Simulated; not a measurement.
Two structures of CH₄Cl₂Zn, singlet, reached by relaxing down either side of one saddle point (PBE0-D4/def2-TZVP). Energies are electronic, without zero-point energy. Basis: def2-TZVPP and def2-QZVPP; cores frozen in the correlated methods. The 3s and 3p shells of Cu and Zn are frozen; filled d shells are correlated. Extrapolation: Hartree–Fock as exp(−7.88 √X), correlation as X^−2.97. First:

Zn1  (-1.276, -0.615, -1.387)
Cl2  (-0.928, -2.640, -1.012)
Cl3  (-1.740, 1.358, -1.886)
H4  (0.710, -0.709, 0.766)
C5  (0.784, 0.376, 0.852)
H6  (-0.182, 0.805, 1.121)
H7  (1.505, 0.614, 1.634)
H8  (1.127, 0.812, -0.087)
(Å)

Second:

```
8
angstrom
Zn -0.8059 0.6418 -0.6439
Cl -0.3693 -2.3332 -0.9318
Cl -2.3120 0.6704 -2.1317
H 0.5498 -2.4348 -0.0452
C 0.5346 0.8370 0.7335
H 0.6089 1.8735 1.0664
H 0.2820 0.2173 1.5968
H 1.5118 0.5277 0.3559
```

**Question.** Which bonds change from the first to the second?

**Answer.** ZnCl₂ + CH₄ → CH₃ClZn ([CH3][Zn][Cl]) + HCl; bonds formed: Zn1–C5, Cl2–H4; bonds broken: Zn1–Cl2, H4–C5.

**Question.** Give the saddle point's structure and its height above each. (An estimate is asked for; the value comes from the calculation.)

**Answer.** Computed: 204.2 kJ/mol above the first and 67.5 kJ/mol above the second (CCSD(T) at an estimated basis limit (MP2 extrapolated from triple and quadruple zeta, plus CCSD(T) − MP2 in triple zeta)).
Zn1  (-0.789, 0.144, -0.858)
Cl2  (-0.395, -2.261, -0.431)
Cl3  (-2.101, 0.963, -2.286)
H4  (0.193, -1.018, 0.206)
C5  (0.586, 0.414, 0.639)
H6  (0.016, 1.018, 1.349)
H7  (1.159, -0.296, 1.248)
H8  (1.330, 1.035, 0.133)
(Å)

T1 diagnostic: at most 0.013.

Labels in which every atom is bracketed show which atoms are joined, not bond orders.

For scale, one of the runs: CCSD(T)/def2-TZVPP, 235 basis functions, launched by `dft run in.yaml --threads 8 --pin off --events-out ev --progress --plain --max-ram 19148MiB`. The run took 82 s on 8 CPU threads of an Intel Xeon (shared host), with 4 GiB of host memory at its peak.
